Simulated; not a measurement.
**One elementary step**

Start structure (C2H9BS, singlet), relaxed at PBE0-D4/def2-TZVP:

B1  (0.130, -0.380, 0.086)
H2  (0.003, -1.484, 0.571)
C3  (0.085, -0.318, -1.511)
C4  (1.171, 0.583, 0.825)
H5  (-1.808, 0.142, 1.922)
S6  (-1.736, 0.478, 0.623)
H7  (0.033, 0.701, -1.911)
H8  (1.022, -0.748, -1.886)
H9  (-0.721, -0.902, -1.968)
H10  (1.084, 0.596, 1.917)
H11  (2.179, 0.211, 0.606)
H12  (1.141, 1.619, 0.471)
H13  (-2.583, -0.499, 0.256)
(Å)

The step: C₂H₇B ([CH3][BH][CH3]) + H₂S → C₂H₇BS ([CH3][B]([CH3])[SH]) + H₂; bonds formed: H2–H5; dative contacts that become bonds: B1–S6; bonds broken: B1–H2, H5–S6. Computed with an electronic-structure code (basis: def2-TZVPP and def2-QZVPP); correlated methods freeze the cores. Extrapolation: Hartree–Fock as exp(−7.88 √X), correlation as X^−2.97. Energies below are by CCSD(T) at an estimated basis limit (MP2 extrapolated from triple and quadruple zeta, plus CCSD(T) − MP2 in triple zeta).

(1) What are the electronic barrier and the energy of the step, from the start structure to the end structure? (Judge from chemistry; the value comes from the calculation.)

The T1 diagnostic stays at or below 0.012.

## Answers

(1) By the calculation: Barrier 0.687 eV; step energy -0.640 eV (downhill); reverse barrier, their difference, 1.327 eV. Barrier and step energy count from the start structure, the reverse barrier from the end structure.

The saddle point: One imaginary mode of 733i cm⁻¹.
```json
{"pair": "B1–S6", "start (Å)": "2.12", "saddle (Å)": "2.10", "end (Å)": "1.80"}
{"pair": "H2–H5", "start (Å)": "2.78", "saddle (Å)": "1.13", "end (Å)": "0.75"}
{"pair": "B1–H2", "start (Å)": "1.21", "saddle (Å)": "1.29", "end (Å)": "3.55"}
{"pair": "H5–S6", "start (Å)": "1.34", "saddle (Å)": "1.58", "end (Å)": "3.34"}
```

Zero-point energy (harmonic, PBE0-D4): ZPE is 2.856 eV at the start and 2.804 eV at the saddle, so the barrier goes from 0.687 to 0.635 eV.

Labels in which every atom is bracketed show which atoms are joined, not bond orders.

For scale, one of the runs: CCSD(T)/def2-TZVPP, 261 basis functions, launched by `dft run in.yaml --threads 4 --pin off --events-out ev --progress --plain --max-ram 9574MiB`. Time: 95 s of wall clock on 4 CPU threads of an Arm Neoverse V2; the host was shared. Peak host memory: 6.2 GiB.
